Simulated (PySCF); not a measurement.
# Computed properties of C4H7BFN, SMILES CCC1=NCB1F

C4H7BFN, SMILES B1(F)C(=NC1)CC. Geometry: r2SCAN-D4/def2-SVP. This is a generated structure with no PubChem entry under its InChIKey; it may be hypothetical. Other conformers were not sampled. All values are computed for the isolated molecule unless a solvent is named; none is compared with measurement here.

**Structure.** All 36 harmonic modes at r2SCAN-D4/def2-SVP (PySCF) are real, so it is a minimum. With heavy atoms numbered as in [CH3:1][CH2:2][C:3]1=[N:4][CH2:5][B:6]1[F:7], the shortest bond between them is C3–N4 at 1.306 Å and the longest C5–B6 at 1.575 Å.

**Vibrations.** The strongest infrared lines (harmonic, unscaled, degenerate partners summed) lie at 1460 cm⁻¹ (169 km/mol, H 36 %, B 33 %, C 20 %), 1423 cm⁻¹ (60 km/mol, H 65 %, B 16 %, C 14 %), 1623 cm⁻¹ (49 km/mol, C 63 %, N 29 %). The softest mode is at 41 cm⁻¹ and the zero-point energy is 68.9 kcal/mol.

**Electronic structure.** ωB97X/def2-TZVP (PySCF) places the frontier levels at -9.80 and 1.06 eV, a gap of 10.86 eV, and gives a dipole moment of 1.47 D and a mean polarisability of 65.5 bohr³. PBE/def2-TZVP (PySCF) at the same geometry gives -6.05 and -2.32 eV, so its gap is 7.13 eV narrower. An orbital gap is neither the optical nor the fundamental gap.

**Excitations.** TDA-PBE0/def2-SVPD (PySCF) has S1 at 4.39 eV (282 nm, f = 0.010, weak); the most intense of the 10 singlets computed lies at 8.07 eV (f = 0.13). T1 (TDA) is at 3.24 eV, 1.15 eV under S1. TDA-PBE/def2-SVPD (PySCF) puts S1 at 4.25 eV. No vertical singlet excitation falls in the visible range (under 3.1 eV).

**NMR.** GIAO shifts at HF/pcSseg-1 (PySCF) (non-relativistic, atoms alike by connectivity averaged): ¹³C from 15.3 to 231.6 ppm against TMS; ¹H from 1.5 to 4.0 ppm against TMS; ¹⁹F at -83.4 ppm against CFCl3; ¹¹B at 17.6 ppm against BF3.
